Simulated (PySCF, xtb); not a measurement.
C5H4F2O, SMILES C1=C(F)[C@H](C(O1)=C)F. The values are those of a single conformer.

Harmonic wavenumbers (cm⁻¹) from GFN2-xTB in xtb at its own minimum, in rising order: 92, 215, 240, 292, 336, 431, 517, 558, 640, 706, 709, 804, 861, 883, 911, 928, 1022, 1106, 1141, 1177, 1238, 1254, 1276, 1364, 1695, 1736, 2905, 3138, 3165, 3179.

Problem. What does PySCF with PBE0-D3(BJ)/def2-SVP give at its own minimum? (An estimate is asked for; the answer gives what the named calculation found.)

Solution. 77, 221, 254, 311, 360, 461, 553, 602, 675, 737, 748, 875, 881, 906, 924, 962, 1109, 1189, 1220, 1253, 1337, 1355, 1396, 1422, 1774, 1805, 3081, 3197, 3294, 3310. Paired by order, the mean absolute difference is 60 cm⁻¹ and the zero-point energies are 49.3 and 51.9 kcal/mol.
